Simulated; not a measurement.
# Ligand exchange: In(CH3)(OH)2 + CH8O2Si2 → In(OH)3 + C2H10OSi2

Species: In(CH3)(OH)2, singlet; CH8O2Si2 `C[SiH](O)O[SiH3]`, singlet; In(OH)3, singlet; C2H10OSi2 `C[SiH](C)O[SiH3]`, singlet. The partners trade CH3 for OH: In–CH3 and Si–OH bonds give way to In–OH and Si–CH3.

Shapes, held fixed at every level: PBE0-D4/def2-TZVP. Flexible molecules stand in one conformer, not always the lowest. Programs: an electronic-structure code. Electronic energies: no zero-point or thermal term.

```json
{"level": "r2SCAN-D4/def2-TZVPP", "kind": "meta-GGA", "ΔE (kJ/mol)": "+80.5", "less CCSD(T)/def2-TZVPP": "-2.9"}
{"level": "PBE0-D4/def2-TZVPP", "kind": "global hybrid", "ΔE (kJ/mol)": "+79.9", "less CCSD(T)/def2-TZVPP": "-3.5"}
{"level": "wB97M-V/def2-TZVPP", "kind": "range-separated hybrid", "ΔE (kJ/mol)": "+83.4", "less CCSD(T)/def2-TZVPP": "0.0"}
{"level": "wB97X-V/def2-TZVPP", "kind": "range-separated hybrid", "ΔE (kJ/mol)": "+78.8", "less CCSD(T)/def2-TZVPP": "-4.6"}
{"level": "MP2/def2-TZVPP", "kind": "perturbation theory", "ΔE (kJ/mol)": "+85.9", "less CCSD(T)/def2-TZVPP": "+2.5"}
{"level": "CCSD/def2-TZVPP", "kind": "coupled cluster or CI", "ΔE (kJ/mol)": "+85.3", "less CCSD(T)/def2-TZVPP": "+1.9"}
{"level": "CCSD(T)/def2-TZVPP", "kind": "coupled cluster or CI", "ΔE (kJ/mol)": "+83.4", "less CCSD(T)/def2-TZVPP": "0.0"}
```

The highest level, CCSD(T)/def2-TZVPP, gives ΔE = +83.4 kJ/mol; the levels span +78.8 to +85.9. The column of differences is taken from that level and isn't an error. No measured value is set beside it here. For atoms past krypton def2 sets carry core potentials with scalar relativity. Outer-core shells of In are correlated, in sets that cover them unevenly.

Cost: 22 timed runs behind this (inputs of 7 to 15 atoms) took 2.3 s to 4.6 min of wall time each (median 6.8 s), on 2 to 4 threads of AMD EPYC 7R13 (where recorded), plus one NVIDIA H100 GPU for 11 of the runs. Some hosts and some GPUs were shared, and the program was a development build.
